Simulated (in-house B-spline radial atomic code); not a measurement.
Neutral seaborgium: [Rn] 5f14 6d4 7s2

Computed with an all-electron radial atomic-structure program (B-spline basis): Dirac-Kohn-Sham AM05, spherical fractional occupations, Fermi nucleus of rms radius 5.96664 fm.

Z_r = [3n² - l(l+1)]/(2<r>); Z_e = n√(-2ε); the last column is Slater's effective charge. Values are occupation-weighted means over j. An effective charge above Z reflects the relativistic contraction of the inner shells.

| shell | electrons | ε (eV) | <r> (bohr) | Z_r | Z_e | Slater |
| --- | --- | --- | --- | --- | --- | --- |
| 1s | 2 | -165010 | 0.01089 | 137.79 | 110.13 | 105.70 |
| 2s | 2 | -32652 | 0.04473 | 134.15 | 97.98 | 101.85 |
| 2p | 6 | -26419 | 0.04347 | 115.03 | 88.13 | 101.85 |
| 3s | 2 | -8602.7 | 0.1176 | 114.75 | 75.44 | 94.75 |
| 3p | 6 | -6892.3 | 0.124 | 100.84 | 67.52 | 94.75 |
| 3d | 10 | -5353.5 | 0.1159 | 90.57 | 59.51 | 84.85 |
| 4s | 2 | -2371.2 | 0.2529 | 94.89 | 52.81 | 78.25 |
| 4p | 6 | -1806.1 | 0.2763 | 83.25 | 46.09 | 78.25 |
| 4d | 10 | -1242.4 | 0.2889 | 72.68 | 38.22 | 66.85 |
| 4f | 14 | -752.61 | 0.2769 | 65.01 | 29.75 | 55.45 |
| 5s | 2 | -574.72 | 0.5064 | 74.05 | 32.50 | 48.35 |
| 5p | 6 | -386.49 | 0.5738 | 63.61 | 26.65 | 48.35 |
| 5d | 10 | -191.79 | 0.6633 | 52.02 | 18.77 | 34.85 |
| 6s | 2 | -89.917 | 1.084 | 49.81 | 15.42 | 16.35 |
| 6p | 6 | -43.441 | 1.358 | 39.03 | 10.72 | 16.35 |
| 5f | 14 | -29.117 | 0.8673 | 36.32 | 7.31 | 23.45 |
| 7s | 2 | -6.8338 | 2.993 | 24.56 | 4.96 | 3.45 |
| 6d | 4 | -3.7443 | 2.367 | 21.55 | 3.15 | 4.95 |

The least bound orbital is 6d5/2 at -3.186 eV, while the most diffuse is 7s1/2 (<r> = 2.993 bohr against 2.461 bohr): energy order and size order differ.

Spin-orbit splittings of the orbital energies (j = l + 1/2 above j = l - 1/2 when positive): 2p 7961 eV, 3p 1900 eV, 3d 346.7 eV, 4p 529.4 eV, 4d 90.27 eV, 4f 25.91 eV, 5p 145 eV, 5d 21.06 eV, 6p 25.16 eV, 5f 3.706 eV, 6d 1.396 eV.

For the 1s electron the small component carries 17.9 % of the norm, the zero-frequency Breit interaction raises the level by 852.2 eV, self-energy by 643.5 eV, and vacuum polarisation lowers it by 202.9 eV.

Cost: the calculation behind this took 3.9 s of wall time on one thread (processor not recorded).
